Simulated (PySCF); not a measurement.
**InEt2Br: computed shieldings and shifts**

InEt2Br, C4H10BrIn, point group C1.

Cartesian coordinates in Å; atom numbers follow the order of the lines, from 1:
```xyz
16

In    0.052    0.073   -0.001
C     2.111   -0.538    0.277
C     2.251   -1.996    0.692
H     2.582    0.148    1.000
H     2.601   -0.350   -0.694
H     3.310   -2.301    0.730
H     1.821   -2.183    1.689
H     1.732   -2.671   -0.004
C    -1.317    1.752   -0.075
C    -2.639    1.422   -0.752
H    -0.798    2.592   -0.564
H    -1.469    2.051    0.976
H    -3.340    2.272   -0.695
H    -2.508    1.179   -1.818
H    -3.130    0.552   -0.292
Br   -1.293   -2.034   -0.405
```

GIAO calculations in PySCF 2.14.0 with density-fitted response routines on the PBE0-D3(BJ)/def2-SVP structure: isolated species, scalar relativity only through the core potential, equivalent atoms averaged; basis pcSseg-1 (def2-TZVP on In).

**Question.** Give the isotropic shieldings (ppm) with KT2, PBE0.

**Answer.** 
| atoms | environment | KT2 | PBE0 |
| --- | --- | --- | --- |
| Br16 | bromine bonded to In | 2483 | 2609 |
| C2/C9 | carbon bonded to C, In, 2 H | 159.7 | 166.7 |
| C3/C10 | carbon bonded to C, 3 H | 168.6 | 171.3 |
| H6/H7/H8/H13/H14/H15 | hydrogen on a carbon bonded to C | 29.59 | 29.75 |
| H4/H5/H11/H12 | hydrogen on a carbon bonded to C, In | 29.90 | 30.23 |
| HOMO–LUMO gap (eV) | – | 3.96 | 5.85 |

**Question.** And the chemical shifts, against references computed in the same way?

**Answer.** 
| atoms | nucleus, reference | KT2 | PBE0 |
| --- | --- | --- | --- |
| Br16 | 79Br, HBr | 94 | -25 |
| C2/C9 | 13C, TMS | 23.5 | 17.7 |
| C3/C10 | 13C, TMS | 14.6 | 13.1 |
| H6/H7/H8/H13/H14/H15 | 1H, TMS | 1.59 | 1.52 |
| H4/H5/H11/H12 | 1H, TMS | 1.28 | 1.04 |

**Question.** Which part of the shielding of Br16 depends on the functional?

**Answer.** Diamagnetic: KT2 3131, PBE0 3127 ppm; paramagnetic: KT2 -648, PBE0 -517 ppm. The diamagnetic part, set mainly by inner electrons, hardly moves; the paramagnetic part goes with low-lying magnetically allowed excitations and carries the spread.

In is described by an effective core potential, so it has no shielding of its own here; spin–orbit effects on the atoms bonded to it, which can be large, are absent, and the values of these neighbours are rough. Relativistic effects, spin–orbit coupling among them, are left out; they matter for Br and for the light atoms bonded to it.

Wall times with 16 atoms in the input: PBE0/pcSseg-1 In:def2-TZVP NMR shielding, 2 min; KT2/pcSseg-1 In:def2-TZVP NMR shielding, 2.6 min. They ran on one thread of AMD EPYC. The times give a sense of scale, and aren't a controlled comparison. The hosts were shared, so the times are rough.
